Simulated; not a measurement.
**Ligand exchange: H2 + SiH(CH3)2I → HI + SiH2(CH3)2**

Species: H2, singlet; SiH(CH3)2I, singlet; HI (hydrogen iodide), singlet; SiH2(CH3)2 (dimethylsilane), singlet. The partners trade H for I: H–H and Si–I bonds give way to H–I and Si–H.

Shapes, held fixed at every level: PBE0-D4/def2-TZVP. Programs: an electronic-structure code. The zero-point and thermal change to 298 K, harmonic and unscaled (PBE0-D4/def2-TZVP), is +2.0 kJ/mol.

Task: Estimate ΔH(298 K) of this reaction.

Result: The highest level, CCSD(T)/def2-TZVPP, gives ΔH(298 K) = +74.2 kJ/mol; the levels span +69.4 to +83.6. The column of differences is taken from that level and isn't an error. No measured value is set beside it here. For atoms past krypton def2 sets carry core potentials with scalar relativity. Outer-core shells of I are correlated in most correlated rows, in sets that cover them unevenly. Core time is wall time times threads, on shared x86 and Arm servers, and rough.

```
                level                    kind  ΔH(298 K) (kJ/mol)  less CCSD(T)/def2-TZVPP core time (sum over the molecules)
    PBE-D4/def2-TZVPP                     GGA               +82.4                     +8.2                               15 s
  B3LYP-D4/def2-TZVPP           global hybrid               +77.4                     +3.2                               29 s
   PBE0-D4/def2-TZVPP           global hybrid               +82.2                     +8.0                               18 s
r2SCAN0-D4/def2-TZVPP           global hybrid               +83.6                     +9.4                               26 s
   wB97X-V/def2-TZVPP  range-separated hybrid               +76.7                     +2.5                               40 s
    B2PLYP/def2-TZVPP           double hybrid               +73.6                     -0.6                               32 s
      CCSD/def2-TZVPP   coupled cluster or CI               +69.4                     -4.8                                  –
   CCSD(T)/def2-TZVPP   coupled cluster or CI               +74.2                      0.0                             11 min
```

Time and hardware: 32 timed runs behind this (inputs of 2 to 11 atoms) needed 0.05 s to 3.8 min of wall time each (median 2.4 s), on 2 to 4 threads of Arm Neoverse V2 (where recorded). Of these: PBE-D4/def2-TZVPP single point (4 runs), 0.1 to 2.8 s each; PBE0-D4/def2-TZVPP single point (4 runs), 0.05 to 3.5 s each; r2SCAN0-D4/def2-TZVPP single point (4 runs), 0.15 to 6 s each; wB97X-V/def2-TZVPP single point (4 runs), 0.15 to 9 s each; CCSD(T)/def2-TZVPP single point (4 runs), 0.1 s to 3.8 min each; PBE0-D4/def2-TZVP vibrational analysis (4 runs), 0.15 s to 2.9 min each. Each time covers all that its run computed. Some hosts were shared, and the program was a development build.
